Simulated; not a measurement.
Species: Al15N15H36 rod of 6 cages (charge 0, multiplicity 1).

Calculation: PBE-D3(BJ)/def2-SVP. No frequencies were computed at this level.

Input:
```yaml
crystal:
  periodic: [false, false, false]
  atoms:
    - { symbol: Al, position_ang: [-0.5388, 1.6512, -0.5038] }
    - { symbol: N, position_ang: [-1.6338, 0.5562, 0.5912] }
    - { symbol: N, position_ang: [0.5562, 0.5562, -1.5988] }
    - { symbol: N, position_ang: [0.5562, 2.7462, 0.5912] }
    - { symbol: Al, position_ang: [-2.7288, -0.5388, -0.5038] }
    - { symbol: Al, position_ang: [-0.5388, -0.5388, -2.6938] }
    - { symbol: Al, position_ang: [-0.5388, -0.5388, 1.6862] }
    - { symbol: Al, position_ang: [1.6512, -0.5388, -0.5038] }
    - { symbol: Al, position_ang: [1.6512, 1.6512, -2.6938] }
    - { symbol: Al, position_ang: [1.6512, 1.6512, 1.6862] }
    - { symbol: Al, position_ang: [1.6512, 3.8412, -0.5038] }
    - { symbol: N, position_ang: [-1.6338, -1.6338, -1.5988] }
    - { symbol: N, position_ang: [0.5562, -1.6338, 0.5912] }
    - { symbol: N, position_ang: [0.5562, 0.5562, 2.7812] }
    - { symbol: N, position_ang: [2.7462, 0.5562, 0.5912] }
    - { symbol: N, position_ang: [2.7462, 2.7462, -1.5988] }
    - { symbol: Al, position_ang: [-0.5388, -2.7288, -0.5038] }
    - { symbol: Al, position_ang: [3.8412, 1.6512, -0.5038] }
    - { symbol: N, position_ang: [-3.8238, -1.6338, 0.5912] }
    - { symbol: N, position_ang: [-1.6338, -1.6338, 2.7812] }
    - { symbol: N, position_ang: [2.7462, 2.7462, 2.7812] }
    - { symbol: N, position_ang: [2.7462, 4.9362, 0.5912] }
    - { symbol: Al, position_ang: [-2.7288, -2.7288, -2.6938] }
    - { symbol: Al, position_ang: [-2.7288, -2.7288, 1.6862] }
    - { symbol: Al, position_ang: [3.8412, 3.8412, 1.6862] }
    - { symbol: N, position_ang: [-1.6338, -3.8238, 0.5912] }
    - { symbol: N, position_ang: [4.9362, 2.7462, 0.5912] }
    - { symbol: Al, position_ang: [-4.9188, -2.7288, -0.5038] }
    - { symbol: N, position_ang: [-3.8238, -3.8238, -1.5988] }
    - { symbol: Al, position_ang: [-2.7288, -4.9188, -0.5038] }
    - { symbol: H, position_ang: [-1.4394, 2.5519, -1.4044] }
    - { symbol: H, position_ang: [-2.2457, 1.1682, 1.2032] }
    - { symbol: H, position_ang: [-0.0557, 3.3582, 1.2032] }
    - { symbol: H, position_ang: [-3.6294, 0.3619, -1.4044] }
    - { symbol: H, position_ang: [0.3619, -1.4394, -3.5944] }
    - { symbol: H, position_ang: [-1.4394, 0.3619, -3.5944] }
    - { symbol: H, position_ang: [2.5519, -1.4394, -1.4044] }
    - { symbol: H, position_ang: [2.5519, 0.7506, -3.5944] }
    - { symbol: H, position_ang: [0.7506, 2.5519, -3.5944] }
    - { symbol: H, position_ang: [0.7506, 4.7419, -1.4044] }
    - { symbol: H, position_ang: [1.1682, -2.2457, 1.2032] }
    - { symbol: H, position_ang: [-0.0557, 1.1682, 3.3932] }
    - { symbol: H, position_ang: [1.1682, -0.0557, 3.3932] }
    - { symbol: H, position_ang: [3.3582, -0.0557, 1.2032] }
    - { symbol: H, position_ang: [3.3582, 3.3582, -2.2108] }
    - { symbol: H, position_ang: [0.3619, -3.6294, -1.4044] }
    - { symbol: H, position_ang: [4.7419, 0.7506, -1.4044] }
    - { symbol: H, position_ang: [-4.4357, -1.0218, 1.2032] }
    - { symbol: H, position_ang: [-2.2457, -1.0218, 3.3932] }
    - { symbol: H, position_ang: [-1.0218, -2.2457, 3.3932] }
    - { symbol: H, position_ang: [2.1343, 3.3582, 3.3932] }
    - { symbol: H, position_ang: [3.3582, 2.1343, 3.3932] }
    - { symbol: H, position_ang: [2.1343, 5.5482, 1.2032] }
    - { symbol: H, position_ang: [3.3582, 5.5482, -0.0208] }
    - { symbol: H, position_ang: [-1.8281, -3.6294, -3.5944] }
    - { symbol: H, position_ang: [-3.6294, -1.8281, -3.5944] }
    - { symbol: H, position_ang: [-3.6294, -3.6294, 2.5869] }
    - { symbol: H, position_ang: [4.7419, 4.7419, 2.5869] }
    - { symbol: H, position_ang: [-1.0218, -4.4357, 1.2032] }
    - { symbol: H, position_ang: [5.5482, 2.1343, 1.2032] }
    - { symbol: H, position_ang: [5.5482, 3.3582, -0.0208] }
    - { symbol: H, position_ang: [-5.8194, -1.8281, -1.4044] }
    - { symbol: H, position_ang: [-5.8194, -3.6294, 0.3969] }
    - { symbol: H, position_ang: [-4.4357, -4.4357, -2.2108] }
    - { symbol: H, position_ang: [-1.8281, -5.8194, -1.4044] }
    - { symbol: H, position_ang: [-3.6294, -5.8194, 0.3969] }
basis:
  gaussian: { orbitals: def2-svp }
hamiltonian:
  xc: pbe
  dispersion: d3bj
relax:
  max_steps: 150
  f_tol: 0.02
scf:
  lower_state_search: "off"
```

Output:

```
[...]
relax step  28: F+E_penalty+E_count = -121801.19110459 eV  Δ(F+E_penalty+E_count) = -1.674e-4 eV  max|allowed force component| = 2.055e-1 eV/Å  Δτ_max = 0.1761 Å  (21 SCF iters, accepted)
these checks for a lower state are left out or cut short: stability, starts, cluster_reference, orbital_swaps, neighbouring_geometries, increment
7563 factors; their error is unknown
mean field -121797.33844679 eV, -4475.9696307185 hartree, gradient 7.6e-6 eV, S^2 0.000000; 0 other end points of the search recorded, 0 dependent functions left out
reference -121797.33856142 eV, -4475.9696349310 hartree; 168, 168 occupied and 492, 492 virtual orbitals, 7563 factors
relax step  29: F+E_penalty+E_count = -121801.19982268 eV  Δ(F+E_penalty+E_count) = -8.718e-3 eV  max|allowed force component| = 1.240e-1 eV/Å  Δτ_max = 0.2000 Å  (20 SCF iters, accepted)
these checks for a lower state are left out or cut short: stability, starts, cluster_reference, orbital_swaps, neighbouring_geometries, increment
7563 factors; their error is unknown
mean field -121797.35155670 eV, -4475.9701124985 hartree, gradient 6.9e-6 eV, S^2 0.000000; 0 other end points of the search recorded, 0 dependent functions left out
reference -121797.35167143 eV, -4475.9701167148 hartree; 168, 168 occupied and 492, 492 virtual orbitals, 7563 factors
relax step  30: F+E_penalty+E_count = -121801.20949055 eV  Δ(F+E_penalty+E_count) = -9.668e-3 eV  max|allowed force component| = 7.825e-2 eV/Å  Δτ_max = 0.0636 Å  (22 SCF iters, accepted)
these checks for a lower state are left out or cut short: stability, starts, cluster_reference, orbital_swaps, neighbouring_geometries, increment
7563 factors; their error is unknown
mean field -121797.35806898 eV, -4475.9703518206 hartree, gradient 7.1e-6 eV, S^2 0.000000; 0 other end points of the search recorded, 0 dependent functions left out
reference -121797.35818360 eV, -4475.9703560326 hartree; 168, 168 occupied and 492, 492 virtual orbitals, 7563 factors
relax step  31: F+E_penalty+E_count = -121801.22232238 eV  Δ(F+E_penalty+E_count) = -1.283e-2 eV  max|allowed force component| = 7.560e-2 eV/Å  Δτ_max = 0.2000 Å  (21 SCF iters, accepted)
these checks for a lower state are left out or cut short: stability, starts, cluster_reference, orbital_swaps, neighbouring_geometries, increment
7563 factors; their error is unknown
mean field -121797.36997797 eV, -4475.9707894680 hartree, gradient 6.7e-6 eV, S^2 0.000000; 0 other end points of the search recorded, 0 dependent functions left out
reference -121797.37009256 eV, -4475.9707936788 hartree; 168, 168 occupied and 492, 492 virtual orbitals, 7563 factors
relax step  32: F+E_penalty+E_count = -121801.23856622 eV  Δ(F+E_penalty+E_count) = -1.624e-2 eV  max|allowed force component| = 1.173e-1 eV/Å  Δτ_max = 0.1980 Å  (21 SCF iters, accepted)
these checks for a lower state are left out or cut short: stability, starts, cluster_reference, orbital_swaps, neighbouring_geometries, increment
7563 factors; their error is unknown
mean field evaluation 256: about -121797.3764 eV, gradient 4.4e-1 eV
mean field -121797.37702352 eV, -4475.9710483869 hartree, gradient 6.3e-6 eV, S^2 0.000000; 0 other end points of the search recorded, 0 dependent functions left out
reference -121797.37713810 eV, -4475.9710525978 hartree; 168, 168 occupied and 492, 492 virtual orbitals, 7563 factors
relax step  33: F+E_penalty+E_count = -121801.25090241 eV  Δ(F+E_penalty+E_count) = -1.234e-2 eV  max|allowed force component| = 1.216e-1 eV/Å  Δτ_max = 0.1942 Å  (20 SCF iters, accepted)
these checks for a lower state are left out or cut short: stability, starts, cluster_reference, orbital_swaps, neighbouring_geometries, increment
7563 factors; their error is unknown
mean field -121797.38169739 eV, -4475.9712201487 hartree, gradient 5.2e-6 eV, S^2 0.000000; 0 other end points of the search recorded, 0 dependent functions left out
reference -121797.38181197 eV, -4475.9712243592 hartree; 168, 168 occupied and 492, 492 virtual orbitals, 7563 factors
relax step  34: F+E_penalty+E_count = -121801.25688713 eV  Δ(F+E_penalty+E_count) = -5.985e-3 eV  max|allowed force component| = 3.898e-2 eV/Å  Δτ_max = 0.0349 Å  (22 SCF iters, accepted)
these checks for a lower state are left out or cut short: stability, starts, cluster_reference, orbital_swaps, neighbouring_geometries, increment
7563 factors; their error is unknown
mean field -121797.37168425 eV, -4475.9708521726 hartree, gradient 5.3e-6 eV, S^2 0.000000; 0 other end points of the search recorded, 0 dependent functions left out
reference -121797.37179881 eV, -4475.9708563824 hartree; 168, 168 occupied and 492, 492 virtual orbitals, 7563 factors
relax step  35: F+E_penalty+E_count = -121801.24833647 eV  Δ(F+E_penalty+E_count) = +8.551e-3 eV  max|allowed force component| = 1.458e-1 eV/Å  Δτ_max = 0.0625 Å  (21 SCF iters, rejected (line search))
these checks for a lower state are left out or cut short: stability, starts, cluster_reference, orbital_swaps, neighbouring_geometries, increment
7563 factors; their error is unknown
mean field -121797.38258580 eV, -4475.9712527971 hartree, gradient 5.2e-6 eV, S^2 0.000000; 0 other end points of the search recorded, 0 dependent functions left out
reference -121797.38270036 eV, -4475.9712570071 hartree; 168, 168 occupied and 492, 492 virtual orbitals, 7563 factors
relax step  36: F+E_penalty+E_count = -121801.25797423 eV  Δ(F+E_penalty+E_count) = -1.087e-3 eV  max|allowed force component| = 4.571e-2 eV/Å  Δτ_max = 0.0301 Å  (22 SCF iters, accepted)
these checks for a lower state are left out or cut short: stability, starts, cluster_reference, orbital_swaps, neighbouring_geometries, increment
7563 factors; their error is unknown
mean field evaluation 288: about -121797.3812 eV, gradient 5.0e-6 eV
mean field -121797.38115849 eV, -4475.9712003445 hartree, gradient 5.0e-6 eV, S^2 0.000000; 0 other end points of the search recorded, 0 dependent functions left out
reference -121797.38127306 eV, -4475.9712045548 hartree; 168, 168 occupied and 492, 492 virtual orbitals, 7563 factors
relax step  37: F+E_penalty+E_count = -121801.25828116 eV  Δ(F+E_penalty+E_count) = -3.069e-4 eV  max|allowed force component| = 5.809e-2 eV/Å  Δτ_max = 0.1000 Å  (21 SCF iters, accepted)
these checks for a lower state are left out or cut short: stability, starts, cluster_reference, orbital_swaps, neighbouring_geometries, increment
7563 factors; their error is unknown
mean field -121797.38428009 eV, -4475.9713150612 hartree, gradient 5.0e-6 eV, S^2 0.000000; 0 other end points of the search recorded, 0 dependent functions left out
reference -121797.38439466 eV, -4475.9713192714 hartree; 168, 168 occupied and 492, 492 virtual orbitals, 7563 factors
relax step  38: F+E_penalty+E_count = -121801.26066819 eV  Δ(F+E_penalty+E_count) = -2.387e-3 eV  max|allowed force component| = 1.488e-2 eV/Å  Δτ_max = 0.0283 Å  (22 SCF iters, accepted)
Total energy: -121801.26078276 eV, -4476.1137739065 hartree
Atom 0 at    -0.458121     1.521810    -0.834490 Å, force     0.012891     0.002287     0.014885 eV/Å
Atom 1 at    -1.579078     0.571463     0.490630 Å, force     0.012093     0.005889    -0.007286 eV/Å
Atom 2 at     0.765976     0.289736    -1.632369 Å, force    -0.008155     0.005506    -0.001619 eV/Å
Atom 3 at     0.589824     2.580722     0.608016 Å, force     0.009093    -0.012629     0.013715 eV/Å
Atom 4 at    -2.911928    -0.510065    -0.577075 Å, force    -0.004338    -0.009642    -0.002172 eV/Å
Atom 5 at    -0.754424    -0.402013    -2.640148 Å, force    -0.010076     0.007130    -0.006125 eV/Å
Atom 6 at    -0.585736    -0.575541     1.577602 Å, force    -0.002365    -0.000283     0.001982 eV/Å
Atom 7 at     1.857924    -0.810136    -0.567014 Å, force     0.001778     0.002439     0.001504 eV/Å
Atom 8 at     1.990546     1.271950    -2.685719 Å, force     0.002114     0.003208     0.000451 eV/Å
Atom 9 at     1.770739     1.562071     1.587806 Å, force    -0.006512    -0.003553    -0.003775 eV/Å
Atom 10 at     1.269040     3.809995    -0.724546 Å, force    -0.002244    -0.012542     0.001007 eV/Å
Atom 11 at    -1.737292    -1.616821    -1.585711 Å, force     0.000928    -0.005683     0.009819 eV/Å
Atom 12 at     0.536066    -1.666958     0.584294 Å, force    -0.002285    -0.000728     0.001402 eV/Å
Atom 13 at     0.665489     0.450287     2.746906 Å, force     0.003977     0.001270    -0.002375 eV/Å
Atom 14 at     2.900332     0.550721     0.506763 Å, force     0.001586     0.004247     0.000864 eV/Å
Atom 15 at     2.631611     2.803050    -1.615290 Å, force     0.001154     0.003536     0.005172 eV/Å
Atom 16 at    -0.606110    -2.804045    -0.647831 Å, force     0.004356     0.009140    -0.004493 eV/Å
Atom 17 at     3.938367     1.609828    -0.792057 Å, force    -0.008695    -0.000210    -0.004186 eV/Å
Atom 18 at    -3.850383    -1.706629     0.609986 Å, force     0.007163     0.007305    -0.001565 eV/Å
Atom 19 at    -1.688585    -1.601873     2.749850 Å, force     0.013399     0.006896    -0.005558 eV/Å
Atom 20 at     2.813350     2.732950     2.758958 Å, force     0.007051     0.000754     0.001905 eV/Å
Atom 21 at     2.484848     4.923380     0.607958 Å, force    -0.006233    -0.000895    -0.013167 eV/Å
Atom 22 at    -2.851485    -2.713059    -2.817367 Å, force    -0.000112     0.000281    -0.002789 eV/Å
Atom 23 at    -2.891418    -2.907739     1.706765 Å, force    -0.003532    -0.005813    -0.000573 eV/Å
Atom 24 at     3.791094     4.104300     1.725051 Å, force    -0.001485    -0.005829     0.000101 eV/Å
Atom 25 at    -1.714776    -3.826085     0.538225 Å, force    -0.008550    -0.006319    -0.001145 eV/Å
Atom 26 at     4.795335     3.014247     0.533112 Å, force     0.007825    -0.002733     0.001251 eV/Å
Atom 27 at    -5.138012    -2.806745    -0.483544 Å, force    -0.000014    -0.010437     0.001612 eV/Å
Atom 28 at    -3.892789    -3.811707    -1.579268 Å, force    -0.007042     0.004216     0.002364 eV/Å
Atom 29 at    -2.837910    -5.086776    -0.569815 Å, force     0.004983    -0.005245     0.003258 eV/Å
Atom 30 at    -0.239145     2.946603    -1.704300 Å, force    -0.003456     0.001674    -0.009395 eV/Å
Atom 31 at    -2.146361     1.248851     1.026171 Å, force    -0.000441     0.003893     0.001787 eV/Å
Atom 32 at    -0.129162     3.032134     1.195044 Å, force    -0.007101     0.008181     0.001881 eV/Å
Atom 33 at    -3.930947     0.574747    -1.157722 Å, force     0.000134    -0.000170     0.003593 eV/Å
Atom 34 at    -0.561916    -0.536511    -4.210529 Å, force    -0.000744    -0.000548    -0.000394 eV/Å
Atom 35 at    -1.605022     1.048948    -2.150129 Å, force     0.006822    -0.006542    -0.005701 eV/Å
Atom 36 at     2.935172    -1.894157    -1.021479 Å, force     0.000149    -0.000216     0.000810 eV/Å
Atom 37 at     3.382697     0.435913    -2.211656 Å, force    -0.004684    -0.004494     0.002140 eV/Å
Atom 38 at     1.816856     1.580598    -4.235872 Å, force     0.003406    -0.000295     0.000274 eV/Å
Atom 39 at     0.629354     5.162437    -1.307029 Å, force     0.003019     0.005132    -0.002343 eV/Å
Atom 40 at     1.027634    -2.378190     1.151499 Å, force    -0.000888     0.000236    -0.005494 eV/Å
Atom 41 at     0.152272     1.013619     3.442913 Å, force    -0.005575     0.002497     0.002394 eV/Å
Atom 42 at     1.208677    -0.227835     3.304194 Å, force     0.000834     0.000376    -0.001969 eV/Å
Atom 43 at     3.590595    -0.010560     1.033321 Å, force    -0.003266    -0.002684    -0.000192 eV/Å
Atom 44 at     3.101904     3.433265    -2.287420 Å, force     0.001280    -0.001801    -0.003412 eV/Å
Atom 45 at     0.488466    -3.607632    -1.492958 Å, force    -0.002482    -0.000368     0.002398 eV/Å
Atom 46 at     5.418436     1.168209    -1.240330 Å, force     0.002134     0.005531     0.009125 eV/Å
Atom 47 at    -4.515984    -1.148111     1.171836 Å, force    -0.000028    -0.001431    -0.000147 eV/Å
Atom 48 at    -2.352448    -1.054677     3.319279 Å, force    -0.002456    -0.004184     0.000030 eV/Å
Atom 49 at    -1.176990    -2.179722     3.434337 Å, force    -0.002127    -0.001379     0.001085 eV/Å
Atom 50 at     2.219108     3.205179     3.459077 Å, force    -0.001473     0.001690    -0.001291 eV/Å
Atom 51 at     3.504607     2.218189     3.328583 Å, force    -0.000539     0.000230     0.003108 eV/Å
Atom 52 at     1.811534     5.506847     1.130301 Å, force     0.001191     0.002594     0.000196 eV/Å
Atom 53 at     2.925580     5.614365    -0.021874 Å, force    -0.000233     0.004012    -0.000040 eV/Å
Atom 54 at    -1.858189    -3.643183    -3.684028 Å, force    -0.003962     0.001523    -0.000436 eV/Å
Atom 55 at    -3.807195    -1.657183    -3.585460 Å, force     0.005743    -0.000312     0.001308 eV/Å
Atom 56 at    -3.566382    -3.670393     2.938884 Å, force     0.001779    -0.003505     0.000575 eV/Å
Atom 57 at     4.584794     5.042140     2.750591 Å, force    -0.002183     0.001101    -0.000633 eV/Å
Atom 58 at    -1.133952    -4.499482     1.066706 Å, force    -0.000268    -0.000728    -0.000829 eV/Å
Atom 59 at     5.548596     2.481869     0.997560 Å, force     0.000898    -0.001729    -0.001776 eV/Å
Atom 60 at     5.327019     3.592222    -0.139241 Å, force    -0.001567     0.000460     0.000338 eV/Å
Atom 61 at    -6.054383    -1.790580    -1.332542 Å, force    -0.001029     0.001325    -0.001089 eV/Å
Atom 62 at    -5.868891    -3.743419     0.615328 Å, force     0.003231     0.000409    -0.000615 eV/Å
Atom 63 at    -4.487213    -4.391356    -2.200703 Å, force    -0.000280     0.002513    -0.002450 eV/Å
Atom 64 at    -1.816633    -5.937605    -1.481310 Å, force    -0.001881     0.007793     0.002504 eV/Å
Atom 65 at    -3.726383    -5.887254     0.517880 Å, force    -0.002707    -0.002349     0.000196 eV/Å
Dipole moment:     3.208376     3.456735     4.185654 e Å
Checks for a lower state left out: stability, starts, cluster_reference, orbital_swaps, neighbouring_geometries, increment
```

Cost: roughly 110 core-minutes.
